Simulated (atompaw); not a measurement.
## Building the PAW (atompaw) potential for fluorine (F) (PBEsol, scalar-relativistic).

| Property | Result |
| --- | --- |
| Element | F |
| Generator | atompaw 4.2.0.5 |
| Type | PAW |
| Functional | PBEsol |
| Relativity | scalar-relativistic |
| Frozen core | [He] |
| Valence charge | 7 |
| Reference configuration | 2s2 2p5 |
| Partial waves | 2s (bound): rc 1.50 bohr; 2s channel at -1.5 Ry: rc 1.50 bohr; 2p (bound): rc 1.50 bohr; 2p channel at -0.45 Ry: rc 1.50 bohr |
| Local potential | troulliermartins scheme with l = 2 at 0 Ry, radius 1.30 bohr |
| Core correction | smooth core density matched at 1.45 bohr |
| Augmentation charge | sinc compensation charge, radius 1.50 bohr; PAW radius 1.50 bohr; waves and projectors: custom polynom2 7 10 vanderbiltortho |

All-electron outer shells of the reference configuration (PBEsol, scalar-relativistic, ld1.x):

| shell | level (eV) | outermost node (bohr) | outermost maximum (bohr) |
| --- | --- | --- | --- |
| 1s | -661.16 | – | 0.11 |
| 2s | -29.72 | 0.24 | 0.76 |
| 2p | -11.05 | – | 0.71 |

What the tests gave:

```json
{
  "Cutoffs needed": "25 Ry and 140 Ry (the cutoffs (Ry, on a coarse ladder) from which the occupation-weighted sum of valence levels, in a spherical-Bessel basis at the reference potential, stays within 10 and 1 mRy of its value at 400 Ry)",
  "Ghost test": "no extra level below or beside the all-electron valence levels (s, p, d, f tested) (spherical-Bessel basis up to 400 Ry, 20 bohr box)",
  "Lowest eigenvalue of the overlap operator": "0.90 (s channel)",
  "Overlap eigenvalues printed by atompaw (projector basis)": "0.15, 0.559, 367, 9.15e+03",
  "Share of each valence orbital outside the PAW sphere": "2s 13 %, 2p 21 %"
}
```

Generation and tests took about 1.6 s on one core of a shared server CPU.
